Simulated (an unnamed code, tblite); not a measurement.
Series Mo(CH)X3: gap (eV) at several levels, gas phase, relaxed structures; the unnamed code, xTB through tblite. Core potentials for Mo in the def2 sets, no spin–orbit coupling. Names give formal oxidation states. The structures are stationary points that may keep the symmetry of their start. Remarks come from the PBE and PBE0 runs and from stability tests at other levels; not every state was tested.

```tsv
species	state	geometry	GFN1-xTB	PBE-D4/def2-SVP	PBE-D4/def2-TZVP	r2SCAN-D4/def2-TZVP	PBE0-D4/def2-SVP	PBE0-D4/def2-TZVP	remarks
Mo(CH)Cl3 (CHCl3Mo)	singlet	PBE0-D4/def2-SVP	2.84	2.64	2.63	2.92	4.70	4.68	restricted SCF unstable in HF
Mo(CH)(OtBu)3 (C13H28MoO3)	singlet	PBE-D4/def2-SVP	3.72	4.02	4.01	4.32	6.09	6.07	restricted SCF unstable in HF
```

**Question.** Estimate the rows for Mo(CH)(OH)3 (CH4MoO3) (singlet, r2SCAN-D4/def2-SVP geometry).

**Answer.** 
```tsv
species	state	geometry	GFN1-xTB	PBE-D4/def2-SVP	PBE-D4/def2-TZVP	r2SCAN-D4/def2-TZVP	PBE0-D4/def2-SVP	PBE0-D4/def2-TZVP	remarks
Mo(CH)(OH)3 (CH4MoO3)	singlet	r2SCAN-D4/def2-SVP	3.81	4.30	4.21	4.54	6.45	6.32	restricted SCF unstable in HF
```

Over the 3 species that have every level, the mean is 3.46 at GFN1-xTB, 3.65 at PBE-D4/def2-SVP, 3.62 at PBE-D4/def2-TZVP, 3.93 at r2SCAN-D4/def2-TZVP, 5.75 at PBE0-D4/def2-SVP, 5.69 at PBE0-D4/def2-TZVP. Orbital gaps grow with the share of exact exchange and aren't one observable across functionals.

Run times: 45 timed runs behind this (inputs of 6 to 45 atoms) took up to 49 s of wall time each (median 8.5 s), on 1 to 4 threads of AMD EPYC 7R13 or Arm Neoverse V2, plus one NVIDIA H100 GPU for 11 of the runs. The hosts and some GPUs were shared, so the times are rough. The unnamed code was a development build.
